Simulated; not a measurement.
(1) Predict a relaxed structure of cis-RuBr2(CO)4 (RuC4Br2O4), charge 0, singlet, at PBE-D4/def2-SVP.

Results:

(1) 
Cartesian coordinates in Å:
```
Ru 0.0001 0.1252 -0.0261
Br 0.2494 2.2480 1.4070
C -0.1925 -1.3917 -1.1594
O -0.3100 -2.3056 -1.8532
Br -0.2459 1.5108 -2.1806
C 0.1903 -0.8212 1.6143
O 0.3063 -1.3870 2.6126
C -1.9271 0.4475 0.1742
O -3.0399 0.7031 0.2754
C 1.9280 0.3390 -0.3355
O 3.0412 0.5320 -0.5288
```
Point group C2v (tolerance 0.1 Å). The metal has 6 neighbours: Br 2.57 Å, C 1.90 Å, Br 2.57 Å, C 1.90 Å, C 1.96 Å, C 1.96 Å. This is one stationary point.

In the def2 sets Ru takes a core potential; there is no spin–orbit coupling.

Timing: the PBE-D4/def2-SVP relaxation behind this (11 atoms in its input) took 18 s (wall time) on one NVIDIA H100 GPU, with 2 threads of AMD EPYC 7R13. The host and GPU were shared with other jobs. The program was a development build.
